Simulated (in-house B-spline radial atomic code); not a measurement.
## Ionising Rn5+ with different functionals

Computed with an all-electron radial atomic-structure program (B-spline basis): scalar-relativistic (spin-free X2C) Hamiltonian, Fermi nucleus of rms radius 5.6915 fm, spin-polarised at highest spin, spherical fractional occupations for the functionals, and exact exchange of hybrids averaged over the configuration. The ionisation energy is the difference of two self-consistent energies, [Xe] 4f14 5d10 6s2 6p1 → [Xe] 4f14 5d10 6s2, without Breit or QED terms; ε is the level of the shell that loses the electron (its least bound occupied spin orbital). There is no spin-orbit coupling in this Hamiltonian.

| method | rung | ΔSCF (eV) | -ε(6p) (eV) |
| --- | --- | --- | --- |
| PBE0 | global hybrid | ? | ? |
| B3LYP | global hybrid | 61.39 | 57.16 |
| TPSSh | global hybrid | 60.88 | 56.33 |
| M06-2X | global hybrid | 61.10 | 58.82 |
| BHandHLYP | global hybrid | 61.20 | 58.60 |
| r2SCAN0 | global hybrid | ? | ? |
| B97-1 | global hybrid | 60.95 | 56.85 |
| HSE06 | range-separated hybrid | 61.15 | 56.87 |
| wB97X | range-separated hybrid | 60.94 | 59.61 |
| CAM-B3LYP | range-separated hybrid | 61.46 | 58.94 |
| LC-wPBE | range-separated hybrid | 61.26 | 60.34 |

What does r2SCAN0 give?

ΔSCF 60.99 eV, and -ε(6p) = 57.39 eV.

What does PBE0 give?

ΔSCF 61.13 eV, and -ε(6p) = 57.29 eV.

Among the functionals, which spreads more, the ΔSCF values or the orbital energies?

The orbital energies: ΔSCF values span about 0.58 eV and the orbital energies 4.01 eV; here energy differences depend much less on the functional than eigenvalues do.

How do they compare with the NIST value?

NIST lists 64 eV ± 2 (tabulated theory, ground level to ground level). Errors run from -3.12 to -2.54 eV; all lie within about twice that uncertainty, so the table can't rank the methods.

Timing: 11 timed runs behind this needed 0.69 to 3.8 s of wall time each (median 1.1 s), on one thread (processor not recorded).
